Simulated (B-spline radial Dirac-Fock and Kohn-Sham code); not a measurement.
Photoemission from Cf⁴⁺ at 3830 eV, detector at θ = 45°, φ = 0°

System: californium as Cf⁴⁺, [Rn] 5f8. Level of theory: Dirac-Hartree-Slater photoionisation with a Latter tail; cross sections with all multipoles, angular parameters from the dipole term and its interference with E2; a radial finite-basis atomic code. Thresholds are orbital energies of the model. For linearly polarised light dσ/dΩ = σ/(4π) [1 + β P₂(cos θ) + (δ + γ cos²θ) sin θ cos φ], with θ from the polarisation vector and φ the angle between the beam and the projection of the electron momentum on the plane normal to the polarisation. The dipole factor is 1 + βP₂ and the non-dipole term is the rest of the bracket. Open shells are filled statistically over j.

| subshell | threshold (eV) | σ (kb) | β | γ | δ | dipole factor | non-dipole term | dσ/dΩ (kb/sr) |
| --- | --- | --- | --- | --- | --- | --- | --- | --- |
| 4s | 1840.9 | 8.28 | 1.59 | 0.90 | -0.001 | 1.397 | +0.317 | 1.13 |
| 4p1/2 | 1662.3 | 9.95 | 1.51 | 0.54 | -0.007 | 1.379 | +0.187 | 1.24 |
| 4p3/2 | 1324.5 | 29.3 | 1.47 | 0.14 | -0.002 | 1.367 | +0.048 | 3.30 |
| 4d3/2 | 1038.4 | 35.8 | 1.26 | -0.06 | 0.028 | 1.315 | -0.001 | 3.75 |
| 4d5/2 | 977.3 | 49.4 | 1.35 | -0.01 | 0.024 | 1.338 | +0.013 | 5.32 |
| 4f5/2 | 598.9 | 24.6 | 1.08 | 0.53 | 0.141 | 1.270 | +0.287 | 3.04 |
| 4f7/2 | 582.0 | 30.3 | 1.06 | 0.56 | 0.141 | 1.265 | +0.299 | 3.77 |
| 5s | 462.9 | 2.64 | 1.65 | 0.60 | -0.004 | 1.412 | +0.208 | 0.340 |
| 5p1/2 | 389.1 | 2.99 | 1.67 | 0.25 | -0.017 | 1.417 | +0.077 | 0.356 |
| 5p3/2 | 302.2 | 7.77 | 1.59 | 0.03 | -0.004 | 1.398 | +0.008 | 0.869 |
| 5d3/2 | 192.7 | 7.46 | 1.38 | 0.01 | 0.031 | 1.345 | +0.026 | 0.814 |
| 5d5/2 | 179.5 | 10.1 | 1.42 | 0.07 | 0.026 | 1.356 | +0.045 | 1.13 |
| 5f5/2 | 58.38 | 1.70 | 1.11 | 0.58 | 0.132 | 1.277 | +0.300 | 0.213 |
| 5f7/2 | 56.33 | 2.06 | 1.08 | 0.62 | 0.133 | 1.270 | +0.312 | 0.259 |
| 6s | 106.9 | 0.594 | 1.66 | 0.53 | -0.004 | 1.415 | +0.185 | 0.0757 |
| 6p1/2 | 83.58 | 0.588 | 1.69 | 0.20 | -0.017 | 1.424 | +0.060 | 0.0694 |
| 6p3/2 | 67.68 | 1.38 | 1.61 | 0.01 | -0.004 | 1.403 | +0.002 | 0.154 |

Values without a named source are computed, but for edge energies of neutral atoms, which are taken from tables.
